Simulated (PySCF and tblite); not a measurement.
Results of a calculation; reference values are marked as such.
System: C₆H₁₃N, numbered as in [CH3:1][CH2:2][CH2:3][CH:4]1[CH2:5][NH:6][CH2:7]1.

For the pyramidal inversion at N6: electronic barrier 4.96 kcal/mol, zero-point change -1.12 kcal/mol, thermal and entropy terms at 350 K a further 0.12 kcal/mol (symmetry numbers apart). The minimum is C1, the saddle C1. Geometries: GFN2-xTB; energies: PBE0/pcSseg-1 + D3(BJ); zero-point and thermal terms from GFN2-xTB harmonic modes (soft modes blended into free rotors). Rates follow Eyring's equation with the number of equivalent paths and no tunnelling. Run with tblite and PySCF.

(1) How many equivalent paths lead out of the minimum?

(2) Work out the rate at 350 K.

Results:

(1) 1: the symmetry number of the minimum is 1, that of the saddle displaced along its mode 1.

(2) ΔG‡ = 3.96 kcal/mol; k_B T/h = 7.3×10¹² s⁻¹; exp(−ΔG‡/RT) = 0.0034; times 1 gives k = 2.5×10¹⁰ s⁻¹. Wigner's tunnelling factor for the 646i cm⁻¹ mode would be 1.29.

Run time: the run behind this (20 atoms in its input) took 89 s of wall time on one thread of Arm Neoverse V1, with a peak memory of 0.9 GiB. The host was shared with other jobs, which can slow a run.
